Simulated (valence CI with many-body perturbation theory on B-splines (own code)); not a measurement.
Results of a calculation; reference values are marked as such.
**Hyperfine factors and g values of Mt XXXVI**

Level of theory: configuration interaction combined with many-body perturbation theory (CI+MBPT): six valence electrons over a frozen Dirac-Fock core [Xe] 4f14, radial functions for each j: 7 s, 7 p, 8 d, 6 f, 4 g, 1 h, with the one-electron correlation potential Σ1 (screened to all orders), the two-electron term Σ2, the three-electron term Σ3, Breit, model QED; selected single and double excitations, second order for the rest, scaled by the run's own slope (own B-spline code, finite nucleus).

The last digits are not significant, and no measured levels were compared; by estimate large intervals hold to a few tenths of a per cent, small ones and those within an open d or f shell to about a per cent. Not all symmetries were solved, so the list stops early. Among the levels kept, up to 450 cm⁻¹ of a level comes from second order outside the variational space, and about a tenth of that is noise between levels of different J, which matters for small intervals. Only levels of the ground parity were solved; by the run's estimate the other parity begins above the list, which can be wrong where configurations are misplaced.

A/g_I is the dipole constant over the nuclear g factor μ/I (μ in nuclear magnetons, uniformly magnetised nucleus), B/Q the quadrupole constant per barn. Both hold the static response of the core; the bare values leave it out. Large factors of s and p1/2 electrons are usually good to 5 to 10 %; those of open d and f shells near neutrality can be off by tens of per cent, and small factors of p3/2, d and f electrons come from cancelling terms and can be off by a factor of two or in sign, in half-filled shells by more. B is blank for J = 1/2, where it vanishes, and for nearly pure S terms. Energies count from the lowest level. Levels with J = 0 are left out.

Levels are named by their leading jj configuration (3d3/2^4 stands for four electrons in 3d with j = 3/2), which in mixed levels can hold well under half, so a name can repeat and another be missing.

```json
{"Level": "(5d3/2^4 5d5/2^2) J=4", "E (cm⁻¹)": "0.0", "g": "1.227", "A/g_I (MHz)": "7790", "A/g_I bare": "11000", "B/Q (MHz/b)": "22000", "B/Q bare": "19700"}
{"Level": "(5d3/2^4 5d5/2^2) J=2", "E (cm⁻¹)": "17914", "g": "1.242", "A/g_I (MHz)": "7430", "A/g_I bare": "10900", "B/Q (MHz/b)": "-14100", "B/Q bare": "-12500"}
{"Level": "(5d3/2^3 5d5/2^3) J=3", "E (cm⁻¹)": "243240", "g": "1.330", "A/g_I (MHz)": "2200", "A/g_I bare": "6210", "B/Q (MHz/b)": "-2290", "B/Q bare": "-2400"}
{"Level": "(5d3/2^3 5d5/2^3) J=4", "E (cm⁻¹)": "246190", "g": "1.191", "A/g_I (MHz)": "8780", "A/g_I bare": "11400", "B/Q (MHz/b)": "23300", "B/Q bare": "21700"}
{"Level": "(5d3/2^3 5d5/2^3) J=1", "E (cm⁻¹)": "254900", "g": "1.234", "A/g_I (MHz)": "8490", "A/g_I bare": "12100", "B/Q (MHz/b)": "-7210", "B/Q bare": "-6140"}
{"Level": "(5d3/2^3 5d5/2^3) J=5", "E (cm⁻¹)": "267380", "g": "1.134", "A/g_I (MHz)": "12100", "A/g_I bare": "14400", "B/Q (MHz/b)": "13700", "B/Q bare": "12800"}
```

Time and hardware: the run behind this took 45 min (wall time) on one thread of Intel Xeon at 2.3 GHz. The host was shared, so the time is rough.
